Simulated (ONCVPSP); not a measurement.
## Building the ONCV potential for Fr (PBE, scalar-relativistic).

```json
{
  "Element": "Fr",
  "Generator": "ONCVPSP 4.0.1",
  "Type": "optimised norm-conserving Vanderbilt (ONCV)",
  "Functional": "PBE",
  "Relativity": "scalar-relativistic",
  "Frozen core": "[Xe] 4f14 5d10",
  "Valence charge": "9",
  "Reference configuration": "6s2 6p6 7s0.5 7p0.5",
  "Partial waves": "6s+7s: rc 3.00 bohr, ncon 4, nbas 8, qcut 4 1/bohr, 2 projectors; 6p+7p: rc 3.25 bohr, ncon 4, nbas 9, qcut 4.8 1/bohr, 2 projectors; d scattering state at 0.16 Ha: rc 3.05 bohr, ncon 5, nbas 9, qcut 3.1 1/bohr, 3 projectors, debl 0.9 Ha",
  "Local potential": "polynomial inside 2.70 bohr (lpopt 5, dvloc0 1 Ha)",
  "Core correction": "Teter function, fcfact 3.25, rcfact 1.45"
}
```

In the d channel the program set the typed energies aside and used 0.050, 0.950, 1.850 Ha.

**Question.** Estimate the cutoffs (Ha) at which the residual kinetic energy of the hardest occupied pseudo-wave falls to 1 and 0.1 mHa per electron.

**Answer.** 5.0 Ha and 7.0 Ha.

**Question.** What does a ghost test show?

**Answer.** No bound ghost flagged; GHOST(+) flagged for d at 587.7 eV.

**Question.** Tests: 6s2 6p6 7s1 7p0; 6s2 6p6 7s0 7p0; 6s2 6p6 7s0.5 7p0; 6s2 6p6 6d0.5 7s0.5 7p0. Which has the largest error in its energy relative to the reference configuration, and how large is it?

**Answer.** 6s2 6p6 6d0.5 7s0.5 7p0, with -1.5 meV (all-electron minus pseudo) on +0.17 eV.

Cost: the ONCVPSP run behind this needed 8.9 s (wall time) on one thread (processor not recorded).
